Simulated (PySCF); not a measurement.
Telling isomers of C7H10O apart by NMR

- geometry: GFN2-xTB
- σ from GIAO-PBE0/pcSseg-1
- program: PySCF 2.14
- no relativistic terms, isolated molecule, single conformer, equivalent nuclei averaged

Chemical shifts δ = σref − σ; 1H (σ = 31.72 ppm) and 13C (σ = 186.93 ppm) vs TMS, all at this level. Where no couplings were computed, multiplicities follow the n + 1 count of equivalent neighbours, and m marks all less simple cases (inequivalent or close neighbours, rings, F or P nearby). Shifts are as computed. Against solution values, carbons near 30 ppm lie about +3 ppm off and those near 130 ppm about +5 ppm. Of 1211 compounds with measured shifts, 218 miss one by over three times the rms of a fit or turn the order of signals round; such compounds aren't used in these exercises.

(1) Tabulate the signals of `CO[C@@H]1C=C[C@H]2C[C@H]21`, `C=C(C)C1=CCOC1`, `C#CCC(=O)C(C)C`, `CC1=CC(=O)CCC1`, `C=CC(C)(C=C)C=O` and their relative energies.

(2) What is the quickest way to tell CO[C@@H]1C=C[C@H]2C[C@H]21 from C=CC(C)(C=C)C=O?

(3) What is the quickest way to tell C=C(C)C1=CCOC1 from C#CCC(=O)C(C)C?

(4) What is the quickest way to tell CO[C@@H]1C=C[C@H]2C[C@H]21 from C=C(C)C1=CCOC1?

Results:

(1) 
```tsv
SMILES	carbon types	δC	δH	E rel. (kcal/mol)
CO[C@@H]1C=C[C@H]2C[C@H]21	5×CH 1×CH2 1×CH3	146.7, 138.0, 92.0, 58.0, 27.5, 25.7, 24.0	6.39 (m, 1H), 5.63 (m, 1H), 4.05 (m, 1H), 3.60 (s, 3H), 1.97 (m, 1H), 1.88 (m, 1H), 1.01 (m, 1H), -0.28 (m, 1H)	43.2
C=C(C)C1=CCOC1	2×C 1×CH 3×CH2 1×CH3	147.2, 144.0, 131.5, 120.1, 83.2, 81.0, 24.0	5.92 (t, 1H), 5.33 (br s, 1H), 5.20 (m, 2H), 5.16 (s, 2H), 4.92 (br s, 1H), 2.10 (s, 3H)	32.6
C#CCC(=O)C(C)C	2×C 2×CH 1×CH2 2×CH3	214.4, 83.1, 79.0, 40.9, 36.1, 21.8	3.37 (sept, 1H), 3.29 (d, 2H), 1.64 (t, 1H), 1.15 (d, 6H)	47.1
CC1=CC(=O)CCC1	2×C 1×CH 3×CH2 1×CH3	200.6, 168.8, 133.6, 41.3, 34.8, 28.0, 27.8	6.09 (s, 1H), 2.27 (m, 2H), 2.17 (m, 2H), 2.07 (s, 3H), 1.89 (m, 2H)	0.0
C=CC(C)(C=C)C=O	1×C 3×CH 2×CH2 1×CH3	202.2, 150.7, 126.9, 60.1, 24.3	9.42 (s, 1H), 5.99 (m, 2H), 5.73 (m, 2H), 5.39 (m, 2H), 1.39 (s, 3H)	42.4
```

Energies are electronic energies at PBE0/pcSseg-1 on these geometries, without zero-point or thermal terms, each for the one conformer computed, which needn't be the lowest.

(2) Count the carbon signals: 7 against 5. The first has a three-membered-ring carbon (CH) at 27.5 ppm, the second a terminal =CH2 carbon at 126.9 ppm. Their most deshielded carbons lie at 146.7 and 202.2 ppm. In the proton spectra the most deshielded non-exchanging signals are 6.39 (m, 1H) and 9.42 (s, 1H).

(3) Count the carbon signals: 7 against 6. The first has a fully substituted alkene carbon (C) at 147.2 ppm, the second a ketone carbonyl carbon (C) at 214.4 ppm. In the proton spectra the most deshielded non-exchanging signals are 5.92 (t, 1H) and 3.37 (sept, 1H).

(4) Both give the same number of carbon signals, but DEPT or the intensities differ. The first has a three-membered-ring carbon (CH) at 27.5 ppm, the second a fully substituted alkene carbon (C) at 147.2 ppm. Their most deshielded carbons lie at 146.7 and 147.2 ppm. In the proton spectra the most deshielded non-exchanging signals are 6.39 (m, 1H) and 5.92 (t, 1H).

Time and hardware: 5 timed runs behind this (PBE0/pcSseg-1 NMR shielding; inputs of 18 atoms) needed 25 to 90 s of wall time each (median 30 s), on one thread of Arm Neoverse V2 (where recorded). Some hosts were shared, so the times are rough.
